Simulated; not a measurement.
Reactions of C2H5BO (`OB1CC1`).

Isolated molecules relaxed with PBE0-D4/def2-TZVP; ΔE leaves out vibrations. CCSD(T)/CBS adds triple-zeta CCSD(T) − MP2 to the extrapolated MP2 energy (def2 sets, frozen cores). This one scheme is used for every species, atoms too. Double bonds are as drawn, so ΔE can hold a change between cis and trans. DFT in def2-TZVPP. No spin–orbit coupling; open shells (•) take unrestricted orbitals. Spin–orbit coupling would lower the free atoms: a little for B, C, O. Bonds to As, Br are less sure, by a few kJ/mol each and by 10 to 20 or more in all where they break to atoms, as the def2 sets lack core-valence functions. Scalar relativity is left out up to krypton. Each species was taken in one conformer, which may not be the lowest.

```csv
reaction,PBE-D4 (kcal/mol)
`OB1CC1` + `B/C=C/[SiH3]` → `BB1CC1` + `O/C=C/[SiH3]`,32.9
`OB1CC1` + HBr → `BrB1CC1` + H₂O,10.4
`OB1CC1` → `BOC=C`,7.7
`OB1CC1` + `C[SiH2]C[AsH2]` → `[AsH2]CB1CC1` + `C[SiH2]O`,1.9
`OB1CC1` + `C=C[Si](F)(Cl)Cl` → `FB1CC1` + `C=C[Si](O)(Cl)Cl`,8.8
`OB1CC1` → B• + 2 C• + 5 H• + O•,899.4
`OB1CC1` + `C[AsH]C` → `C[AsH]B1CC1` + CH₃OH,37.8
`OB1CC1` + `C/C=[C](\N)[AlH2]` → `[AlH2][B]1CC1` + `C/C=C(\N)O`,41.7
`OB1CC1` + `CC` → `CCB1CC1` + H₂O,29.9
`OB1CC1` → `BC(=C)O`,32.4
```

(1) Give the CCSD(T)/CBS values in the same order. (An estimate is asked.)

Largest T1 diagnostic: 0.014, for `BOC=C`.

Results:

(1) The program gave: 39.8, 9.2, 4.4, 0.5, 8.8, 872.5, 38.9, 44.1, 28.8, 31.1 kcal/mol.

Wall times of runs on species here (2 to 14 atoms): PBE-D4/def2-TZVPP single point (23 runs), 0.25 to 13 s each on 2 to 4 threads, plus one NVIDIA H100 GPU for 3 of the runs; PBE0-D4/def2-TZVP vibrational analysis (18 runs), 0.8 s to 6.5 min each on 2 to 4 threads, plus one NVIDIA H100 GPU for one of the runs. They ran on various AMD EPYC, Arm Neoverse and Intel Xeon processors (where recorded). Some hosts and some GPUs were shared, and the program was a development build.
